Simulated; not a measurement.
Z-matrix (Å, degrees):
```
Al
N 1 1.7678
H 2 1.0085 1 125.03
H 2 1.0085 3 109.91 1 -180.00
H 1 1.5822 2 117.76 3 -0.07
H 1 1.5822 5 124.48 2 -180.00
```
Charge +1, spin multiplicity 2.

The numbers are results of frozen-core CCSD(T)/cc-pVTZ // r2SCAN-D4/def2-TZVP, not measurements. The geometry is that of the parent before the electron was removed.

- HF energy = -298.44147 Ha
- MP2 correlation energy = -0.24596 Ha

Problem. Estimate the CCSD correlation energy, the (T) correction, the total energy and the T1 diagnostic.

Solution. 
| Property | Result |
|---|---|
| CCSD correlation energy | -0.27901 Ha |
| (T) correction | -0.00657 Ha |
| CCSD(T) total energy | -298.72704 Ha |
| T1 diagnostic | 0.008 |
